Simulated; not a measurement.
Born–Oppenheimer molecular dynamics of BF3H2 (6 atoms, charge 0, multiplicity 1). It starts at the highest image of a converged band, a first-order saddle point between two minima.

All numbers below come from RKS revPBE/def2-SVP.

| Property | Result |
| --- | --- |
| ensemble | NVE (velocity Verlet) |
| time step | 0.5 fs |
| steps asked | 200 |
| starting velocities drawn for | 300 K |
| seed | 4935 |

Frames 2.5 fs apart, positions in Å, forces in eV/Å.

Velocities at 0.0 fs (Å/ps):

```
B -1.45 1.84 6.27
H 7.79 10.76 -7.56
F 1.02 1.14 -2.59
F -1.76 2.89 -3.37
F 1.74 -3.94 2.48
H -11.23 -32.01 6.13
```

```xyz
6
Properties=species:S:1:pos:R:3:forces:R:3 time_fs=0.0 energy_less_start_eV=0.000 T=300
B 0.011 -0.170 0.053 0.00 0.00 0.00
H 0.009 0.193 1.358 0.00 0.00 0.00
F 1.164 0.133 -0.556 0.00 0.00 0.00
F -1.163 0.079 -0.543 0.00 0.00 0.00
F 0.050 -1.739 0.562 0.00 0.00 0.00
H 0.035 -0.898 1.357 0.00 0.00 0.00
6
Properties=species:S:1:pos:R:3:forces:R:3 time_fs=2.5 energy_less_start_eV=0.001 T=298
B 0.007 -0.165 0.069 0.18 0.92 -0.39
H 0.028 0.217 1.339 -0.12 -0.21 -0.02
F 1.167 0.136 -0.563 -0.36 -0.24 0.15
F -1.167 0.086 -0.551 0.30 -0.24 0.18
F 0.054 -1.749 0.568 -0.11 0.01 0.37
H 0.008 -0.980 1.369 0.12 -0.24 -0.28
6
Properties=species:S:1:pos:R:3:forces:R:3 time_fs=5.0 energy_less_start_eV=-0.027 T=353
B 0.004 -0.154 0.082 0.27 1.76 -0.77
H 0.039 0.230 1.318 -0.20 -0.19 -0.01
F 1.168 0.138 -0.569 -0.59 -0.42 0.22
F -1.171 0.092 -0.559 0.52 -0.43 0.30
F 0.058 -1.759 0.576 -0.17 -0.33 0.36
H -0.012 -1.075 1.366 0.16 -0.38 -0.11
6
Properties=species:S:1:pos:R:3:forces:R:3 time_fs=7.5 energy_less_start_eV=-0.086 T=466
B 0.003 -0.134 0.091 0.24 2.25 -1.00
H 0.038 0.232 1.298 -0.21 -0.04 0.11
F 1.167 0.138 -0.574 -0.65 -0.50 0.20
F -1.172 0.097 -0.566 0.64 -0.54 0.33
F 0.062 -1.770 0.584 -0.08 -1.21 -0.52
H -0.023 -1.191 1.361 0.06 0.04 0.88
6
Properties=species:S:1:pos:R:3:forces:R:3 time_fs=10.0 energy_less_start_eV=-0.192 T=671
B 0.004 -0.102 0.094 0.09 1.94 -0.91
H 0.025 0.232 1.284 -0.15 0.15 0.31
F 1.165 0.137 -0.579 -0.55 -0.43 0.13
F -1.172 0.101 -0.572 0.64 -0.51 0.29
F 0.065 -1.785 0.591 -0.04 -1.26 -0.73
H -0.031 -1.306 1.405 0.00 0.12 0.91
6
Properties=species:S:1:pos:R:3:forces:R:3 time_fs=12.5 energy_less_start_eV=-0.304 T=888
B 0.004 -0.059 0.093 -0.13 1.30 -0.39
H 0.004 0.240 1.288 -0.05 0.23 0.22
F 1.161 0.135 -0.583 -0.33 -0.27 0.04
F -1.170 0.102 -0.577 0.54 -0.38 0.18
F 0.068 -1.803 0.596 -0.20 -0.38 0.93
H -0.037 -1.418 1.492 0.17 -0.50 -0.99
6
Properties=species:S:1:pos:R:3:forces:R:3 time_fs=15.0 energy_less_start_eV=-0.397 T=1068
B 0.004 -0.009 0.090 -0.34 0.89 0.36
H -0.020 0.261 1.303 0.06 0.21 -0.22
F 1.155 0.132 -0.587 -0.07 -0.11 -0.07
F -1.166 0.103 -0.581 0.37 -0.23 0.03
F 0.070 -1.823 0.604 -0.16 -0.46 0.94
H -0.035 -1.556 1.530 0.14 -0.29 -1.04
6
Properties=species:S:1:pos:R:3:forces:R:3 time_fs=17.5 energy_less_start_eV=-0.456 T=1182
B 0.003 0.047 0.088 -0.41 0.53 0.71
H -0.041 0.295 1.306 0.16 0.22 -0.41
F 1.150 0.128 -0.591 0.09 0.02 -0.11
F -1.160 0.103 -0.586 0.16 -0.10 -0.12
F 0.072 -1.845 0.614 0.11 -0.88 -1.21
H -0.025 -1.708 1.518 -0.12 0.21 1.15
6
Properties=species:S:1:pos:R:3:forces:R:3 time_fs=20.0 energy_less_start_eV=-0.509 T=1284
B -0.002 0.105 0.090 -0.25 0.06 0.34
H -0.053 0.343 1.287 0.19 0.31 -0.08
F 1.144 0.125 -0.596 0.10 0.14 -0.04
F -1.155 0.102 -0.590 -0.03 0.03 -0.19
F 0.075 -1.869 0.621 0.00 -0.61 0.01
H -0.021 -1.852 1.555 0.00 0.06 -0.04
6
Properties=species:S:1:pos:R:3:forces:R:3 time_fs=22.5 energy_less_start_eV=-0.499 T=1265
B -0.007 0.164 0.094 0.04 -0.38 -0.39
H -0.053 0.408 1.265 0.16 0.41 0.39
F 1.139 0.122 -0.601 -0.04 0.25 0.13
F -1.149 0.102 -0.595 -0.15 0.14 -0.15
F 0.077 -1.895 0.628 -0.15 -0.64 1.60
H -0.017 -1.990 1.590 0.14 0.22 -1.57
6
Properties=species:S:1:pos:R:3:forces:R:3 time_fs=25.0 energy_less_start_eV=-0.534 T=1332
B -0.012 0.221 0.096 0.31 -0.59 -0.64
H -0.044 0.498 1.262 0.11 0.35 0.26
F 1.134 0.120 -0.605 -0.21 0.35 0.33
F -1.144 0.102 -0.601 -0.20 0.22 -0.01
F 0.079 -1.923 0.639 0.02 -0.34 -0.15
H -0.006 -2.117 1.548 -0.03 0.02 0.22
6
Properties=species:S:1:pos:R:3:forces:R:3 time_fs=27.5 energy_less_start_eV=-0.518 T=1301
B -0.016 0.274 0.094 0.46 -0.62 -0.39
H -0.028 0.608 1.273 0.03 0.13 -0.36
F 1.128 0.119 -0.608 -0.30 0.43 0.48
F -1.139 0.102 -0.607 -0.18 0.29 0.18
F 0.081 -1.952 0.650 0.09 0.06 -1.01
H 0.004 -2.244 1.516 -0.11 -0.30 1.09
```

Of the whole run (100 fs, mean temperature of the second half 1078 K): The conserved energy stayed within 0.089 meV per atom of its start (net change -0.038 meV per atom), so the integration is sound. The system heated up, since it started high on the potential surface and ran downhill. A run of 0.1 ps of so small a system gives no equilibrium averages. The orbitals stay closed-shell, which can raise the energy where a bond breaks towards radicals; this wasn't checked here.

Run time: 3.2 min on 1 thread of Arm Neoverse V2, with other jobs on the host, peak memory 0.1 GiB.
